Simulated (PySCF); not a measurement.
## How methods differ on the ionisation energy of Ra⁵³⁺

Ra⁵³⁺ [Ar] 3d10 4s2 4p5 [4p1/2^2 4p3/2^3, M_J = 3/2] → Ra⁵⁴⁺ [Ar] 3d10 4s2 4p4 [4p1/2^2 4p3/2^2, M_J = 2], as a difference of total energies. Computed with PySCF 2.14 in an uncontracted even-tempered set (16 s from 8.3 bohr⁻², ratio 2.8; 14 p from 11 bohr⁻², ratio 2.8; 8 d from 19 bohr⁻², ratio 2.8; 4 f from 48 bohr⁻², ratio 3), with the two-component X2C-1e Hamiltonian. Correlated levels: [Ne] frozen; the 78 highest virtual spinors dropped. "Screened" scales the spin-orbit matrix elements by Boettger's factors to mimic the two-electron term; Breit and QED terms are absent.

Task: Order these methods by the ionisation energy they give, lowest first.
A. GHF (spin-free)
B. GMP2 (spin-free)
C. GHF (screened spin-orbit)
D. GMP2 (screened spin-orbit)

Result: C (3217.1 eV), D (3218.6 eV), A (3281.6 eV), B (3283.0 eV).

Breit and QED terms and the two-electron picture change are absent.

The spin-free rows relax to the high-spin LS determinant and lack the spin-orbit shift.

The labels give the starting determinants; with spin-orbit coupling the two ends relaxed to ⟨J²⟩ = 3.75, ⟨L²⟩ = 2.15, ⟨S²⟩ = 0.90 and ⟨J²⟩ = 6.00, ⟨L²⟩ = 3.40, ⟨S²⟩ = 1.49.

For comparison: 3224 ± 5 eV (theoretical estimate listed by NIST; NIST Atomic Spectra Database, ionization energies).
